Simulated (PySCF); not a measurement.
**Steps of a relaxation of [Gd(OCH3)2]+**

[Gd(OCH3)2]+ (singlet in the valence; each metal's 4f electrons, 7 of them, lie in its core potential, out of spins and levels). PySCF 2.14.0, RKS TPSS, Gd lcecp-1-SVP with ECP53, O def2-SVP, C def2-SVP, H def2-SVP; non-relativistic Hamiltonian with scalar-relativistic core potentials where named; density fitting; no spin-orbit coupling. Origin of the start: displaced along the imaginary mode. Columns: position (Å) and force (eV/Å). Energies are counted from the last step; some of the 24 steps are shown. Forces carry noise of the integration grid, about 0.01 to 0.03 eV/Å.

Run from Python with OMP_NUM_THREADS=2. Where DIIS fails, smearing, a level shift and second-order steps follow.
It took 3.1 min on 2 threads of Arm Neoverse V2 (shared host), from the converged density of the start.

```xyz
11
step 0  E = 0.580 eV
Gd   -0.0287   -0.0577    0.0000    -0.07   -0.13    0.00
O     0.0498    0.1003    2.0460     0.02    0.02   -0.12
C     0.0953    0.1918    3.4686     0.04    0.07   -0.05
H    -0.9307    0.2148    3.8793     0.02    0.01   -0.03
H     0.6254   -0.6836    3.8870    -0.01    0.03   -0.03
H     0.6254    1.1132    3.7772    -0.04   -0.07   -0.03
O     0.0498    0.1003   -2.0460     0.02    0.02    0.12
C     0.0953    0.1918   -3.4686     0.04    0.07    0.05
H    -0.9307    0.2148   -3.8793     0.02    0.01    0.03
H     0.6254    1.1132   -3.7772    -0.04   -0.07    0.03
H     0.6254   -0.6836   -3.8870    -0.01    0.03    0.03
```

```xyz
11
step 8  E = 0.191 eV
Gd   -0.4544   -0.9583    0.0000    -0.15   -0.33    0.00
O    -0.0980   -0.2259    1.8382     0.09    0.21    0.35
C     0.1478    0.3018    3.1499     0.13    0.21   -0.14
H    -0.8164    0.4647    3.6694     0.08   -0.01   -0.09
H     0.7470   -0.4242    3.7345    -0.05    0.09   -0.11
H     0.6978    1.2705    3.0933    -0.18   -0.34   -0.05
O    -0.0980   -0.2259   -1.8382     0.09    0.21   -0.35
C     0.1478    0.3018   -3.1499     0.13    0.21    0.14
H    -0.8164    0.4647   -3.6694     0.08   -0.01    0.09
H     0.6978    1.2705   -3.0933    -0.18   -0.34    0.05
H     0.7470   -0.4242   -3.7345    -0.05    0.09    0.11
```

```xyz
11
step 15  E = 0.011 eV
Gd   -0.6874   -1.5113    0.0000    -0.02   -0.05    0.00
O    -0.2201   -0.4955    1.6464     0.06    0.13    0.26
C     0.1777    0.3727    2.7116     0.02   -0.02   -0.06
H    -0.7165    0.6996    3.2736     0.04   -0.02   -0.05
H     0.8503   -0.1741    3.3995    -0.04    0.05   -0.08
H     0.7033    1.2607    2.3102    -0.06   -0.11    0.02
O    -0.2201   -0.4955   -1.6464     0.06    0.13   -0.26
C     0.1777    0.3727   -2.7116     0.02   -0.02    0.07
H    -0.7165    0.6996   -3.2736     0.04   -0.02    0.05
H     0.7033    1.2607   -2.3102    -0.06   -0.11   -0.02
H     0.8503   -0.1741   -3.3995    -0.04    0.05    0.08
```

Task: Where does the relaxation end?

Result: It converges at step 23 in Cs:
```xyz
11
step 23  E = 0
Gd   -0.7161   -1.5821    0.0000
O    -0.2465   -0.5511    1.6408
C     0.1814    0.3816    2.6288
H    -0.6940    0.7489    3.1921
H     0.8754   -0.1162    3.3281
H     0.6927    1.2356    2.1520
O    -0.2465   -0.5511   -1.6408
C     0.1814    0.3816   -2.6288
H    -0.6940    0.7489   -3.1921
H     0.6927    1.2356   -2.1520
H     0.8754   -0.1162   -3.3281
```

Task: How did the contacts change?

Result: 
```
      contact  start (Å)  end (Å)
Gd1–O2 (OCH3)      2.054    1.994
Gd1–O7 (OCH3)      2.054    1.994
```


No frequency check is given that shows the relaxed geometry to be a minimum. An lcecp potential fixes the number of 4f electrons, so in runs with it no electron can move into or out of that shell.
